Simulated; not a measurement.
`CBCBC` + `NC[SiH3]` → `CBNC[SiH3]` + `CBC`  (ligand exchange at a B–C bond)

Calculated with an electronic-structure code (gas phase, PBE0-D4/def2-TZVP geometries, no zero-point term in ΔE). CBS: MP2 limit from def2 TZ/QZ plus the TZ coupled-cluster correction, frozen cores. Functionals use def2-TZVPP. B3LYP here is the variant with VWN-RPA as its local correlation; programs differ in this. One conformer a species, not always the lowest.

```
             level  ΔE (kcal/mol)  difference from CCSD(T)/CBS
            PBE-D4          -31.0                         -0.2
         r2SCAN-D4          -31.1                         -0.3
           PBE0-D4          -30.8                          0.0
          B3LYP-D4          -32.1                         -1.3
           ωB97X-V          -30.6                          0.2
           ωB97M-V          -30.9                         -0.1
            B2PLYP          -32.1                         -1.3
               PBE          -31.1                         -0.3
            r2SCAN          -31.1                         -0.3
              PBE0          -30.9                         -0.1
             B3LYP          -32.3                         -1.5
     HF/def2-TZVPP          -31.3                         -0.5
    MP2/def2-TZVPP          -31.3                         -0.5
SCS-MP2/def2-TZVPP          -31.4                         -0.6
   CCSD/def2-TZVPP          -31.1                         -0.3
CCSD(T)/def2-TZVPP          -31.3                         -0.5
     HF/def2-QZVPP          -31.1                         -0.3
    MP2/def2-QZVPP          -31.0                         -0.2
SCS-MP2/def2-QZVPP          -31.2                         -0.4
      HF/CBS(def2)          -31.1                         -0.3
     MP2/CBS(def2)          -30.9                         -0.1
    CCSD/CBS(def2)          -30.7                          0.1
       CCSD(T)/CBS          -30.8                            0
```

Largest T1 diagnostic among the species: 0.012.

CCSD(T)/CBS has its own doubt, a few kJ/mol and more with outer-core shells, so smaller differences from it don't rank the levels.

Wall times of runs on species here (10 to 15 atoms): PBE-D4/def2-TZVPP single point (4 runs), 1.6 to 2.5 s each; r2SCAN-D4/def2-TZVPP single point (4 runs), 2.5 to 4.1 s each; wB97X-V/def2-TZVPP single point (4 runs), 4.3 to 7.5 s each; wB97M-V/def2-TZVPP single point (4 runs), 6 to 11 s each; PBE0-D4/def2-TZVP relaxation (4 runs), 18 to 50 s each; CCSD(T)/def2-TZVPP single point (4 runs), 38 s to 3.5 min each. They ran on 2 to 4 threads of Arm Neoverse V2 or Intel Xeon 6975P-C (where recorded). Some hosts were shared with other jobs. The program was a development build.
